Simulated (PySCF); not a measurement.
HCl, charge +1, doublet, at a GFN2-xTB geometry (a state made from the parent by changing its charge; the spin is typed, not shown lowest); B3LYP/6-31G (PySCF).

This input is right and runs as meant.

Input for PySCF:
```python
from pyscf import gto, scf, dft

mol = gto.Mole()
mol.atom = '''
    Cl   -0.000000   -0.000000   -0.073934
    H     0.000000    0.000000    1.256873
'''
mol.basis = '6-31g'
mol.charge = 1
mol.spin = 1
mol.verbose = 4
mol.build()

mf = dft.UKS(mol)
mf.xc = 'b3lyp'
mf.kernel()
```

It converges to -460.30576 Eh.

Edit:
```diff
 mf = dft.UKS(mol)
-mf.xc = 'b3lyp'
+mf.XC = 'b3lyp'
 mf.kernel()
```

Q: What does the program do after this edit?

A: The functional was set on a name that is no attribute, so the default LDA ran. The run doesn't converge: `SCF not converged.`.

Edit:
```diff
 mf.xc = 'b3lyp'
+mf.max_cycles = 200
+mf.conv_tol = 1e-2
 mf.kernel()
```

Q: What happens when this is run?

A: mf.max_cycles is no attribute (max_cycle is), and conv_tol is loose. The run ends without an error and gives nearly the same energy, 88.3 µEh from the correct input's -460.30576 Eh.

Edit:
```diff
 mol.charge = 1
-mol.spin = 1
+mol.spin = 2
 mol.build()
```

Q: What does the program do after this edit?

A: spin was given the multiplicity 2S+1, but PySCF reads 2S. The program stops before any SCF cycle: `RuntimeError: Electron number 17 and spin 2 are not consistent`.

Edit:
```diff
 mf.xc = 'b3lyp'
+mf.max_cycle = 4
 mf.kernel()
```

Q: What happens when this is run?

A: max_cycle is too small for the SCF. The run doesn't converge: `SCF not converged.`.
